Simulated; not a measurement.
## Energy profile

The step: CH₆O₂Si ([CH3][SiH]([OH])[OH]) → SiH₂O₂ ([OH][Si][OH]) + CH₄; bonds formed: C2–H3; bonds broken: Si1–C2, Si1–H3 (atoms numbered as in the saddle structure below).

```
atom    x (Å)    y (Å)    z (Å)
 Si1  -0.5711   0.8866  -0.0101
  C2   0.7554  -0.6727   0.7192
  H3   0.2605   0.7546   1.2273
  O4  -1.9055  -0.0655  -0.1429
  O5   0.2356   0.9920  -1.4564
  H6   0.2564  -1.3255   1.4328
  H7   0.7781  -1.1055  -0.2884
  H8   1.7773  -0.4442   1.0213
  H9  -1.8063  -0.8808  -0.6433
 H10   0.2196   1.8610  -1.8595
```

Electronic energies by CCSD(T) at an estimated basis limit (MP2 extrapolated from triple and quadruple zeta, plus CCSD(T) − MP2 in triple zeta), on PBE0-D4/def2-TZVP structures; CH6O2Si, closed shell; no counterpoise correction. Program: an electronic-structure code. Basis: def2-TZVPP and def2-QZVPP. Cores are frozen in the correlated methods. Extrapolation: Hartree–Fock as exp(−7.88 √X), correlation as X^−2.97.

Give the profile in kcal/mol, counted from the start structure. (An estimate is asked for; the value comes from the calculation.)

Computed:
| point | kcal/mol |
| --- | --- |
| start structure | 0.00 |
| saddle | 87.02 |
| end structure | 30.95 |
| separated: SiH2O2 (linked as [OH][Si][OH]; Si1, O4, O5, H9, H10; singlet) + CH4 (C2, H3, H6, H7, H8; singlet) | 31.94 |

No T1 diagnostic of these runs exceeds 0.015. The restricted Hartree–Fock reference is unstable towards an unrestricted one at one or more of these structures.

Losses and insertions of silylenes and their heavier kin drive the gas-phase chemistry of silicon and germanium vapour deposition.

For scale, one of the runs: CCSD(T)/def2-TZVPP, 219 basis functions, launched by `dft run in.yaml --threads 4 --pin off --events-out ev --progress --plain --max-ram 9574MiB`. Time: 66 s of wall clock on 4 CPU threads of an Arm Neoverse V1; the host was shared. Peak host memory: 3.4 GiB.
